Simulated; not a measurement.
The same path of FH + GeH4 (7 atoms, charge 0, multiplicity 1) was run twice with different band settings. Lost on the way: Ge1–H2, F6–H7. Made: Ge1–F6, H2–H7.

All numbers below come from RKS revPBE-D4/def2-SVP.

Relaxed end points:

```xyz
7
Properties=species:S:1:pos:R:3
Ge 0.257 0.000 -0.116
H 0.192 0.000 1.444
H 1.756 0.000 -0.513
H -0.434 1.274 -0.652
H -0.434 -1.274 -0.652
F -2.521 0.000 1.384
H -1.701 0.000 1.837
```

```xyz
7
Properties=species:S:1:pos:R:3
Ge -0.234 0.001 -0.795
H -0.560 -0.002 3.547
H 1.146 0.002 -0.088
H -0.469 1.287 -1.628
H -0.469 -1.288 -1.625
F -1.460 0.002 0.489
H -0.839 -0.001 2.833
```

Common settings: spring 5.0 eV/Å²; optimiser quadratic models (default); start path through a guess of the saddle point; force threshold 0.05 eV/Å; iteration limit 60; end points relaxed.

| run | movable images | climbing image |
| --- | --- | --- |
| 1 | 9 | yes |
| 2 | 4 | no |

(1) What does each run give, and how far can it be trusted?

Results:

(1) Run 1: converged after 14 iterations, highest image 1.399 eV above the first end. A vibrational analysis at the climbing image gives 2 clearly imaginary modes (1008i, 193i cm⁻¹): a point of higher order, so a lower path passes nearby.
Run 2: converged after 9 iterations, highest image 0.931 eV above the first end. No image climbed, so the highest image needn't sit at the top of the path. A band with more images between the same ends climbed to 1.40 eV, so this one has probably stepped over the top.
The orbitals stay closed-shell, which can raise the energy where a bond breaks towards radicals; this wasn't checked here.

Wall time of the runs: revPBE-D4/def2-SVP relaxation (2 runs, 7 atoms), 17 to 31 s each; revPBE-D4/def2-SVP vibrational analysis, 63 s; revPBE-D4/def2-SVP path search (2 runs, 7 atoms), 93 s to 4.9 min each. They ran on one thread of Arm Neoverse N1. Launch command: `dft run input.yaml --threads 1 --pin off --max-ram 2048MiB --backend cpu --events-out ev --progress --plain --runs-dir out`. Each time covers all that its run computed. The hosts were shared, and the program was a development build.
